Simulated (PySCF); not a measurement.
Intended: yttrium atom (Y), doublet (core potentials on Y), CAMB3LYP/def2-SVP in PySCF.

PySCF was given this input:
```python
from pyscf import gto, scf, dft

mol = gto.Mole()
mol.atom = '''
    Y     0.00000000    0.00000000    0.00000000
'''
mol.basis = 'def2-svp'
mol.ecp = {'Y': 'def2-svp'}
mol.spin = 1
mol.verbose = 4
mol.charge = 1
mol.build()

mf = dft.UKS(mol)
mf.xc = 'camb3lyp'
mf.kernel()
```

What the program printed (banner, timings and long lists left out):

```
Traceback (most recent call last):
  File "input.py", line 12, in <module>
  File "site-packages/pyscf/gto/mole.py", line 2604, in build
  File "site-packages/pyscf/gto/mole.py", line 2392, in nelec
RuntimeError: Electron number 10 and spin 1 are not consistent
Note mol.spin = 2S = Nalpha - Nbeta, not 2S+1
```

Q: Why isn't this the intended calculation, and what should change?

A: The charge was typed as 1. The program stops before any SCF cycle: `RuntimeError: Electron number 10 and spin 1 are not consistent`. Mend: charge=0.
```diff
 mol.spin = 1
-mol.charge = 1
 mol.build()
```
The mended run converges to -38.17302 Eh.
